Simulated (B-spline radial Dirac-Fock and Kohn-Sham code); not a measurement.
ΔSCF core binding energies without Breit or QED terms, calculated with a radial finite-basis atomic code.

A sound run for the free radon atom, configuration [Xe] 4f14 5d10 6s2 6p6: The ground state converged in 11 iterations, with total energy -23601.87330 Ha, virial ratio 1.84456 and highest orbital energy -10.45 eV. ΔSCF binding energies: K (1s) 98979.7 eV, L3 (2p3/2) 14663.6 eV, M5 (3d5/2) 2896.9 eV.

A second run, with one unsound setting: The ground state converged in 11 iterations, with total energy -23601.70815 Ha, virial ratio 1.84456 and highest orbital energy -10.45 eV. ΔSCF binding energies: K (1s) 98979.8 eV, L3 (2p3/2) 14663.7 eV, M5 (3d5/2) 2897.1 eV.

```
iter   energy (Ha)        error
   1   -23600.59072722  2.62e+00
   2   -23601.44674475  1.77e-01
   3   -23601.70247351  4.32e-02
   4   -23601.70731601  1.87e-02
   5   -23601.70805995  2.54e-03
   6   -23601.70813103  1.11e-03
   7   -23601.70814529  2.31e-04
   8   -23601.70814748  4.62e-05
   9   -23601.70814760  1.18e-05
  11   -23601.70814760  8.96e-08
```

Task: Which fault fits the second run best?
A. spline order too low
B. functional not served
C. tolerance below the noise
D. unbound anion

Result: A. The input had order = 4: order is too low for an accurate radial basis.
